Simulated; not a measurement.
Start from `[CH3][Al]([CH3])[OH]` and change one atom or group to get `C[O][Al]([CH3])[OH]`.

PBE0-D4/def2-TZVP geometries, multiplicity 1. Each molecule was computed in one conformer, which needn't be the lowest.

| property | `[CH3][Al]([CH3])[OH]` |
| --- | --- |
| HOMO–LUMO gap (B3LYP/def2-TZVPP) / eV | 7.25 |
| HOMO–LUMO gap (PBE/def2-TZVPP) / eV | 5.64 |
| LUMO energy (B3LYP/def2-TZVPP) / eV | -0.16 |
| ideal-gas entropy at 298 K and 1 bar (rigid rotor, harmonic PBE0-D4/def2-TZVP) / J/(mol·K) | 365 |
| HOMO energy (PBE/def2-TZVPP) / eV | -6.33 |
| HOMO energy (PBE0/def2-TZVPP) / eV | -7.63 |

Task: What does the change do to each property? (Best estimate.)

Result: the program gave:
```tsv
property	`C[O][Al]([CH3])[OH]`	shift
HOMO–LUMO gap (B3LYP/def2-TZVPP) / eV	7.45	0.20
HOMO–LUMO gap (PBE/def2-TZVPP) / eV	5.62	-0.02
LUMO energy (B3LYP/def2-TZVPP) / eV	-0.28	-0.12
ideal-gas entropy at 298 K and 1 bar (rigid rotor, harmonic PBE0-D4/def2-TZVP) / J/(mol·K)	385	20
HOMO energy (PBE/def2-TZVPP) / eV	-6.42	-0.09
HOMO energy (PBE0/def2-TZVPP) / eV	-7.95	-0.32
```

With PBE0 the HOMO falls by 0.32 eV and the LUMO falls by 0.06 eV, so the gap widens by about 0.26 eV. PBE moves the HOMO by -0.09 eV and ωB97M-V by -0.45 eV. The zero-point energy changes by 18.3 kJ/mol with +3 modes. Modes under 60 cm⁻¹, often nearly free rotors, make the harmonic entropy too high.

B3LYP here is the variant with VWN-RPA as its local correlation; programs differ in this.

Positive LUMOs are unbound, so they and the gaps depend on the basis.

Wall times of runs on species here (11 to 12 atoms): PBE0-D4/def2-TZVPP single point (2 runs), 2.4 to 6.5 s each; B97M-V/def2-TZVPP single point (2 runs), 8 to 21 s each; wB97M-V/def2-TZVPP single point (2 runs), 9.5 to 25 s each; PBE0-D4/def2-TZVP relaxation (2 runs), 68 s to 1.9 min each; PBE0-D4/def2-TZVP vibrational analysis (2 runs), 2.2 to 4.7 min each. They ran on 2 to 4 threads of Arm Neoverse V2 (where recorded). Some hosts were shared with other jobs. The program was a development build.
